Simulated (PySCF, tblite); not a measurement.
Isomers of [C7H8P]- (charge -1). Computed with GFN2-xTB (tblite): harmonic, unscaled wavenumbers at the GFN2-xTB geometry, gas phase. The method is semi-empirical: single wavenumbers can be off by several per cent or more. Modes of hydrogen on phosphorus can be 10 to 20 % off. One conformer each.

Electronic energies: PBE0/pcSseg-1 single points on the GFN2-xTB geometries (PySCF, gas phase).

```tsv
SMILES	electronic energy, lowest = 0 (kcal/mol)
C[P-]c1ccccc1	1.6
C=Cc1ccc(C)[p-]1	4.7
[PH-]Cc1ccccc1	14.2
Cc1cccc([PH-])c1	0.0
C=Cc1[p-]ccc1C	5.3
C=Cc1c[p-]cc1C	4.4
```

Q: How do GFN2-xTB zero-point energies change the relative energies?

A: 
```json
{"SMILES": "Cc1cccc([PH-])c1", "ZPE (kcal/mol)": "76.5", "of it from modes above 1550 cm⁻¹": "35.6", "electronic (kcal/mol)": "0.0", "with ZPE, lowest = 0 (kcal/mol)": "0.0", "lowest mode (cm⁻¹)": "13i", "rings": "1"}
{"SMILES": "C[P-]c1ccccc1", "ZPE (kcal/mol)": "77.5", "of it from modes above 1550 cm⁻¹": "36.5", "electronic (kcal/mol)": "1.6", "with ZPE, lowest = 0 (kcal/mol)": "2.6", "lowest mode (cm⁻¹)": "82", "rings": "1"}
{"SMILES": "C=Cc1c[p-]cc1C", "ZPE (kcal/mol)": "77.1", "of it from modes above 1550 cm⁻¹": "36.8", "electronic (kcal/mol)": "4.4", "with ZPE, lowest = 0 (kcal/mol)": "5.0", "lowest mode (cm⁻¹)": "93", "rings": "1"}
{"SMILES": "C=Cc1ccc(C)[p-]1", "ZPE (kcal/mol)": "76.8", "of it from modes above 1550 cm⁻¹": "36.5", "electronic (kcal/mol)": "4.7", "with ZPE, lowest = 0 (kcal/mol)": "5.0", "lowest mode (cm⁻¹)": "72", "rings": "1"}
{"SMILES": "C=Cc1[p-]ccc1C", "ZPE (kcal/mol)": "76.9", "of it from modes above 1550 cm⁻¹": "36.6", "electronic (kcal/mol)": "5.3", "with ZPE, lowest = 0 (kcal/mol)": "5.7", "lowest mode (cm⁻¹)": "86", "rings": "1"}
{"SMILES": "[PH-]Cc1ccccc1", "ZPE (kcal/mol)": "76.7", "of it from modes above 1550 cm⁻¹": "37.9", "electronic (kcal/mol)": "14.2", "with ZPE, lowest = 0 (kcal/mol)": "14.4", "lowest mode (cm⁻¹)": "69", "rings": "1"}
```

The zero-point energies span 1.0 kcal/mol, from `Cc1cccc([PH-])c1` to `C[P-]c1ccccc1`. Slightly imaginary modes are left out of the zero-point energy: `Cc1cccc([PH-])c1` 13.1i cm⁻¹. The order is unchanged, ties at the printed digit aside.

Q: And how do the electronic energies of GFN2-xTB itself compare?

A: `Cc1cccc([PH-])c1` 0.0; `C[P-]c1ccccc1` 9.0; `C=Cc1c[p-]cc1C` 11.8; `C=Cc1ccc(C)[p-]1` 14.0; `C=Cc1[p-]ccc1C` 13.3; `[PH-]Cc1ccccc1` 11.7 kcal/mol, lowest = 0. Against the energies above, taken from the same isomer `Cc1cccc([PH-])c1`, the largest difference is 9.3 kcal/mol.

Wall time of the runs with 16 atoms in the input, where recorded: PBE0/pcSseg-1 NMR shielding in PySCF (6 runs), 24 to 82 s each. They ran on one thread of Arm Neoverse V1 or Arm Neoverse V2 (where recorded). Each time covers all that its run computed. Some hosts were shared with other jobs.
